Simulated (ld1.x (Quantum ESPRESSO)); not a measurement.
Building the RRKJ potential for Rb (Z = 37) (revPBE, fully relativistic).

ld1.x (Quantum ESPRESSO) 7.5 input, shortened:

```
&input
   title='Rb', zed=37., rel=2, dft='REVPBE', iswitch=3,
   config='[Kr] 4d1 4f-2 5s0 5p0', rel_dist='average'
 /
 &inputp
   pseudotype=2, tm=.false., rho0=0.001, lloc=0,
   nlcc=.false.
 /
4
5P  2  1   0.00   0.00  3.40  3.40  0.0
4D  3  2   1.00   0.00  4.20  4.20  0.0
4F  4  3  -2.00   0.30  3.60  3.60  0.0
5S  1  0   0.00   0.00  4.20  4.20  0.0
 &test
   configts(1)='4d1 5s0 5p0'
 /
```

Open shells are filled in proportion to 2j + 1 (rel_dist='average').

Problem. Does the generator finish with these settings?

Solution. No. ld1.x (Quantum ESPRESSO) 7.5 stopped with "compute_chi: n is too large": the Bessel-function wave could not be built (negative determinant in compute_phi), and the routine for χ then failed on it.

Run time: the calculation behind this lasted 0.2 s of wall time on one thread (processor not recorded).
